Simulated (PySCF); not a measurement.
Species: C₅H₁₆BNOSi.
Numbering: `[CH3:1][N:2]([CH3:3])[BH:4][O:5][Si:6]([CH3:7])([CH3:8])[CH3:9]` (hydrogens: H10, H11, H12 on C1; H13, H14, H15 on C3; H16 on B4; H17, H18, H19 on C7; H20, H21, H22 on C8; H23, H24, H25 on C9)

Computed, not measured: PBE0-D3(BJ)/def2-SVP geometry optimisation, gas phase (PySCF).

**Question.** List the bond lengths, angles and torsions at this level.

**Answer.** 
```tsv
bond	length (Å)
C1–N2, N2–C3	1.439
N2–B4	1.408
B4–O5	1.365
O5–Si6	1.681
Si6–C7, Si6–C8, Si6–C9	1.872
C1–H10 and 3 like bonds	1.102
C3–H13, C3–H14	1.106
B4–H16	1.217
C7–H17 and 8 like bonds	1.101
```

Bonds in one row agree within 0.01 Å and their mean is given. A selection of angles:
```tsv
angle	degrees
C1–N2–C3	115.0
C1–N2–B4	122.5
N2–B4–O5	120.2
B4–O5–Si6	134.0
O5–Si6–C7	107.9
O5–Si6–C8	110.3
O5–Si6–C9	106.1
C7–Si6–C8	110.8
```

Torsions: C1–N2–B4–O5 0° (synperiplanar); N2–B4–O5–Si6 180° (antiperiplanar); B4–O5–Si6–C7 97° (anticlinal). The mirror-image conformer, all signs reversed, is as good.

N2 (boron-bound nitrogen) is planar (angles 122.5°, 122.5° and 115.0°, sum 360.0°, 0.00 Å off the plane of its three neighbours). Of the pairs four or more bonds apart, O5···H12 is among the closest relative to their van der Waals radii: 2.37 Å, 87 % of the sum of Bondi's values. B4 (three-coordinate boron) is planar (angles 121.6°, 120.2° and 118.2°, sum 360.0°, 0.00 Å off the plane of its three neighbours). All 3 C–Si bonds measure 1.871 to 1.874 Å. Si6 (oxygen-bound silicon) is tetrahedral (angles from 106.1° to 110.9°).

Point group: C1 (no symmetry element, even within 0.4 Å). No frequency check. One conformer, not necessarily the lowest.

Time: 10 min; peak memory 0.99 GiB. Hardware: Arm Neoverse N1, one thread, no GPU, shared host with 64 logical CPUs at a one-minute load of 61. That covers the optimisation of the geometry.
